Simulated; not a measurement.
The neodymium ion Nd+, configuration [Xe] 4f5 (not the ground configuration).

Calculated with a radial shooting solver on a logarithmic mesh with Libxc functionals: scalar-relativistic Kohn-Sham, r2SCAN, spin-polarised, spherical densities, finite nucleus; open shells are filled with parallel spins first (spin-orbit coupling, left out, can overturn this in heavy ions); meta-GGA in the generalised Kohn-Sham scheme; Fermi nuclear charge, rms radius 4.9123 fm.

Energy parts (eV):
part                      energy
total                 -261892.68
kinetic                278720.98
electron-nucleus      -636068.30
Hartree                101523.16
exchange-correlation    -6068.51

Orbitals (lengths in bohr, moments of r in powers of bohr; r(max) is where P^2 peaks; r(90%) holds 90 % of the orbital's charge):
\begin{tabular}{lrrrrrr}
orbital & occ. & eigenvalue (eV) & <r^2> & r(90%) & <r> & r(max) \\ \hline
1s up & 1 & -43466.89 & 0.0007602 & 0.0427 & 0.02363 & 0.01510 \\
1s down & 1 & -43466.89 & 0.0007602 & 0.0427 & 0.02363 & 0.01510 \\
2s down & 1 & -7049.487 & 0.01203 & 0.156 & 0.1009 & 0.08545 \\
2s up & 1 & -7049.458 & 0.01203 & 0.156 & 0.1009 & 0.08545 \\
2p down & 3 & -6298.488 & 0.009627 & 0.145 & 0.08880 & 0.06893 \\
2p up & 3 & -6298.471 & 0.009627 & 0.145 & 0.08880 & 0.06893 \\
3s up & 1 & -1536.052 & 0.08080 & 0.390 & 0.2659 & 0.2434 \\
3s down & 1 & -1534.619 & 0.08070 & 0.390 & 0.2657 & 0.2434 \\
3p up & 3 & -1297.875 & 0.08094 & 0.396 & 0.2642 & 0.2385 \\
3p down & 3 & -1296.437 & 0.08082 & 0.395 & 0.2640 & 0.2384 \\
3d up & 5 & -967.5269 & 0.06885 & 0.377 & 0.2418 & 0.1963 \\
3d down & 5 & -966.3963 & 0.06869 & 0.377 & 0.2416 & 0.1962 \\
4s up & 1 & -309.4379 & 0.4178 & 0.874 & 0.6086 & 0.5658 \\
4s down & 1 & -305.3473 & 0.4171 & 0.873 & 0.6081 & 0.5654 \\
4p up & 3 & -231.1770 & 0.4725 & 0.937 & 0.6447 & 0.5906 \\
4p down & 3 & -226.9847 & 0.4716 & 0.936 & 0.6440 & 0.5899 \\
4d up & 5 & -119.5823 & 0.5860 & 1.07 & 0.7104 & 0.6199 \\
4d down & 5 & -115.2399 & 0.5859 & 1.07 & 0.7101 & 0.6190 \\
5s up & 1 & -44.1013 & 2.505 & 2.16 & 1.492 & 1.329 \\
5s down & 1 & -41.4721 & 2.617 & 2.21 & 1.523 & 1.345 \\
5p up & 3 & -25.6330 & 3.499 & 2.58 & 1.754 & 1.513 \\
5p down & 3 & -23.6465 & 3.671 & 2.65 & 1.796 & 1.538 \\
6s up & 0 & -6.6666 & 21.06 & 6.31 & 4.321 & 3.746 \\
5d up & 0 & -5.2503 & 12.55 & 5.21 & 3.211 & 2.282 \\
4f up & 5 & -3.1078 & 2.780 & 2.45 & 1.306 & 0.6715 \\
\end{tabular}

The highest occupied level is 4f up at -3.108 eV. The configuration is held as typed, so some empty levels lie below it. The spin density at the nucleus is 3.23 e/bohr^3 (1s 0.02, 2s -0.08, 3s -7.41, 4s -1.41, 5s 12.12). The density falls to 0.001 e/bohr^3 at r = 3.92 bohr.

Time and hardware: the calculation behind this needed 0.36 s (wall time) on one thread (processor not recorded).
